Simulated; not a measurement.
Reactions of Cl2F2Si (`F[Si](F)(Cl)Cl`).

Gas-phase electronic energies from the program, PBE0-D4/def2-TZVP geometries. CBS: MP2 limit from def2 TZ/QZ plus the TZ coupled-cluster correction, frozen cores. Small cases extrapolate CCSD(T) itself. For Br, Ge, Ti outer-core shells are correlated without core-valence functions, which leaves a few kJ/mol of doubt a bond. Scalar relativity is left out up to krypton. Each species was taken in one conformer, which may not be the lowest.

(1) Order these by ΔE at CCSD(T)/CBS, lowest first. (Best estimate.)
A. `F[Si](F)(Cl)Cl` + `C[O][Al]([CH3])[F]` → `CO[Si](F)(Cl)Cl` + `[CH3][Al]([F])[F]`
B. `F[Si](F)(Cl)Cl` + `[OH][Al]([F])[Br]` → `O[Si](F)(Cl)Cl` + `[F][Al]([F])[Br]`
C. `F[Si](F)(Cl)Cl` + `Cl[SiH2][GeH]1[CH2][O]1` → `F[Si](F)(Cl)[SiH2]Cl` + `[Cl][GeH]1[CH2][O]1`
D. `F[Si](F)(Cl)Cl` + H₂S → `F[Si](S)(Cl)Cl` + H–F
E. `F[Si](F)(Cl)Cl` + `[NH2][Ti]([OH])([Cl])[Cl]` → `N[Si](F)(F)Cl` + `[OH][Ti]([Cl])([Cl])[Cl]`
F. `F[Si](F)(Cl)Cl` + GeH₄ → `F[Si](Cl)(Cl)[GeH3]` + H–F
G. `F[Si](F)(Cl)Cl` + `C[NH][GeH2][Cl]` → `F[Si](F)(Cl)[NH][GeH2][Cl]` + `CCl`
H. `F[Si](F)(Cl)Cl` + `O[SiH2]S[SiH3]` → `O[SiH2]S[Si](F)(Cl)Cl` + `F[SiH3]`

Largest T1 diagnostic: 0.024, for `[OH][Ti]([Cl])([Cl])[Cl]`.

Extrapolated directly: `F[Si](F)(Cl)Cl` + H₂S → `F[Si](S)(Cl)Cl` + H–F.

Answers

(1) E (-48.5 kJ/mol), A (-23.7 kJ/mol), B (-8.8 kJ/mol), G (-0.5 kJ/mol), H (+10.4 kJ/mol), C (+59.9 kJ/mol), D (+84.8 kJ/mol), F (+127.7 kJ/mol).

Wall-clock times of runs on species here: PBE0-D4/def2-TZVP vibrational analysis (18 runs), 1.2 s to 2.3 min each. They ran on 2 to 4 threads of various AMD EPYC, Arm Neoverse and Intel Xeon processors (where recorded), plus one NVIDIA H100 GPU for one of the runs. Some shared hosts and GPUs; development build.
